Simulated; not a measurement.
`OC1N[B]1[GeH3]` + H₂ → `OC1BN1` + GeH₄  (hydrogenolysis of a B–Ge bond)

Gas-phase electronic energies from the program, PBE0-D4/def2-TZVP geometries. CCSD(T)/CBS adds triple-zeta CCSD(T) − MP2 to the extrapolated MP2 energy (def2 sets, frozen cores). This one scheme is used for every species. DFT in def2-TZVPP. B3LYP here is the variant with VWN-RPA as its local correlation; programs differ in this. For Ge outer-core shells are correlated without core-valence functions, which leaves a few kJ/mol of doubt a bond. Scalar relativity is left out up to krypton. One conformer a species, not always the lowest.

CCSD(T)/CBS gives -8.2 kJ/mol.

Problem. Another level gave -17.8 kJ/mol. Which?
A. HF/def2-TZVPP
B. B2PLYP/def2-TZVPP
C. r2SCAN-D4/def2-TZVPP
D. B3LYP/def2-TZVPP

Solution. B. B2PLYP -17.8, r2SCAN-D4 -9.0, HF/def2-TZVPP -42.5, B3LYP -23.2 kJ/mol.

Largest T1 diagnostic among the species: 0.013.

In def2-TZVPP, CCSD(T) changes the Hartree–Fock value by +32.7 kJ/mol (the triples alone add +5.9 kJ/mol) and MP2 changes it by +36.7 kJ/mol. From PBE to PBE0 (25 % exact exchange), in def2-TZVPP and without D4, ΔE moves by −5.1 kJ/mol.

CCSD(T)/CBS has its own doubt, a few kJ/mol and more with outer-core shells, so smaller differences from it don't rank the levels.

Wall-clock times of runs on species here (2 to 11 atoms): PBE0-D4/def2-TZVPP single point (4 runs), 0.05 to 2.8 s each; CCSD(T)/def2-TZVPP single point (4 runs), 0.1 s to 3.7 min each. They ran on 2 to 4 threads of Arm Neoverse V2 (where recorded). Some hosts were shared with other jobs. The program was a development build.
